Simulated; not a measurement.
Values are calculated unless marked as measured or tabulated.
Species: the hassium ion Hs+. Configuration: [Rn] 5f14 6d5 7s2. Code: a radial shooting solver on a logarithmic mesh with Libxc functionals. Model: scalar-relativistic Kohn-Sham, r2SCAN, spin-polarised, spherical densities, finite nucleus; open shells are filled with parallel spins first (spin-orbit coupling, left out, can overturn this in heavy ions); meta-GGA in the generalised Kohn-Sham scheme; Fermi nuclear charge, rms radius 5.97 fm (estimated from 0.836 A^(1/3) + 0.57 fm).

Local quantities along the radius. ELF = 1/(1 + alpha^2) is the electron localisation function; alpha = (tau - tau_W)/tau_unif compares the Pauli kinetic energy density with that of the uniform gas (summed over spins). tau is taken from the large components.

```
   r/bohr * ELF (the largest magnitude, 1, reaches the edge; | marks zero)
 0.000636 |                                                      *
0.0008689 |                                                      *
 0.001187 |                                                      *
 0.001622 |                                                      *
 0.002216 |                                                      *
 0.003027 |                                                      *
 0.004135 |                                                     *
 0.005649 |                                                    *
 0.007717 |                                             *
  0.01054 |                            *
  0.01452 |                 *
  0.01984 |                         *
   0.0271 |                                       *
  0.03702 |                                      *
  0.05058 |                      *
   0.0691 |                      *
  0.09439 |                                     *
    0.129 |                           *
   0.1762 |                    *
   0.2407 |                                      *
   0.3288 |                        *
   0.4492 |                     *
   0.6137 |                                  *
   0.8384 |                         *
    1.145 |                          *
    1.565 |                           *
    2.138 |                        *
     2.92 |                         *
     3.99 |              *
    5.451 | *
    7.446 *
```

On this mesh the ELF has minima near r = 0.015, 0.059, 0.15, 0.39, 0.98 bohr, which separate the shells, and maxima near 0.032 (0.75), 0.094 (0.69), 0.24 (0.70), 0.61 (0.64), 1.3 (0.52), 2.5 (0.47).

Cost: the run behind this needed 0.4 s of wall time on one thread (processor not recorded).
